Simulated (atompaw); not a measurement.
## Scattering properties, PAW (atompaw) potential for francium (Fr)

* Element: francium
* Generator: atompaw 4.2.0.5
* Type: PAW
* Functional: LDA (PW92)
* Relativity: scalar-relativistic
* Frozen core: [Xe] 4f14 5d10 6s2
* Valence charge: 7
* Reference configuration: 6p6 6d0 7s1 7p0
* Partial waves: 7s (bound): rc 3.00 bohr; 7s channel at 1.7 Ry: rc 3.00 bohr; 6p (bound): rc 3.00 bohr; 7p (bound, empty): rc 3.00 bohr; 6d (bound, empty): rc 3.00 bohr; 6d channel at 0.6 Ry: rc 3.00 bohr
* Local potential: troulliermartins scheme with l = 3 at 0 Ry, radius 2.25 bohr
* Core correction: smooth core density matched at 1.85 bohr
* Augmentation charge: besselshape compensation charge, radius 2.25 bohr; PAW radius 3.00 bohr; waves and projectors: custom polynom vanderbiltortho

The phase is arctan(r·u′/u) with u = r·R(r), unwrapped; energies in Ry, scanned from -3 to 5 Ry. A pole is an energy at which the radial function vanishes at the test radius. The pseudo phase is shifted by a multiple of π to meet the all-electron one at the reference energy, and phase errors are pseudo minus all-electron; the curves can meet again beyond the range given. Levels narrower than the energy grid can be missing from the lists of poles.

| channel | radius (bohr) | reference energy (Ry) | poles, all-electron | poles, pseudo | unbroken range about the reference energy with phases within 0.05 rad | phase error 1 Ry above the reference energy (rad) |
| --- | --- | --- | --- | --- | --- | --- |
| s | 3.00 | -0.17 | -1.90, 3.95 | -1.95, -1.50, 3.90 | above -1.5 | -0.001 |
| p | 3.00 | -0.05 | -0.31 | -0.31, 2.90 | below 2.0 | -0.001 |
| d | 3.00 | -0.02 | 1.87 | 1.85, 3.12 | below 2.6 | -0.000 |

Note: ghost states, extra bound levels that the all-electron valence spectrum of the same l lacks: s at -29.5 eV, s at -20.6 eV. A true bound ghost makes a file unfit for plane-wave use.

Phases in the s channel:

```csv
E (Ry),all-electron,pseudo
-3.00,1.280,4.407
-2.52,1.067,4.102
-2.04,-1.435,1.637
-1.56,-1.697,1.429
-1.08,-1.781,-1.782
-0.60,-1.860,-1.860
-0.12,-1.975,-1.975
0.36,-2.216,-2.216
0.84,-2.926,-2.927
1.32,-3.978,-3.978
1.80,-4.372,-4.372
2.28,-4.525,-4.526
2.76,-4.606,-4.607
3.24,-4.658,-4.660
3.72,-4.697,-4.699
4.20,-4.729,-4.733
4.68,-4.758,-4.765
```

The atompaw run behind this took 1.9 min (wall time) on one thread (processor not recorded).
